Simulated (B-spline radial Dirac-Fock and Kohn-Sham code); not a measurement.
Cm 5d3/2: cross section and angular parameters

System: neutral curium, configuration [Rn] 5f7 6d1 7s2; threshold 124.0 eV (tabulated edge). Method: Dirac-Hartree-Slater photoionisation with a Latter tail; cross sections with all multipoles, angular parameters from the dipole term and its interference with E2. Computed with a radial B-spline solver.

| hν (eV) | σ (kb) | β | γ | δ |
| --- | --- | --- | --- | --- |
| 167 | 757 | 1.130 | -0.115 | -0.016 |
| 182 | 515 | 1.458 | -0.326 | 0.008 |
| 400 | 85.7 | -0.811 | -0.106 | 0.053 |
| 527 | 88.4 | -0.353 | -0.039 | 0.099 |
| 748 | 78.5 | 0.252 | 0.189 | 0.064 |
| 822 | 73.6 | 0.385 | 0.217 | 0.051 |
| 1000 | 61.9 | 0.623 | 0.226 | 0.026 |
| 1253.6 | 47.7 | 0.844 | 0.171 | 0.008 |
| 1430 | 39.9 | 0.951 | 0.122 | 0.002 |
| 1530 | 36.2 | 1.001 | 0.095 | 0.000 |
| 1860 | 26.7 | 1.126 | 0.022 | 0.000 |
| 2290 | 18.6 | 1.232 | -0.032 | 0.005 |
| 3960 | 6.21 | 1.405 | 0.054 | 0.035 |
| 5200 | 3.32 | 1.442 | 0.245 | 0.054 |
| 5414.7 | 3.02 | 1.445 | 0.282 | 0.057 |
| 5520 | 2.88 | 1.447 | 0.300 | 0.058 |
| 6000 | ? | ? | ? | ? |
| 6370 | 2.02 | 1.452 | 0.451 | 0.069 |
| 7980 | 1.12 | 1.446 | 0.738 | 0.087 |
| 8660 | 0.902 | 1.440 | 0.855 | 0.095 |
| 10400 | 0.543 | 1.418 | 1.138 | 0.113 |
| 12000 | 0.360 | 1.394 | 1.376 | 0.129 |
| 13300 | 0.266 | 1.374 | 1.555 | 0.142 |
| 15000 | 0.185 | 1.346 | 1.771 | 0.159 |

Task: Give the values at 6000 eV.

Result: σ = 2.35 kb, β = 1.451, γ = 0.384, δ = 0.064.
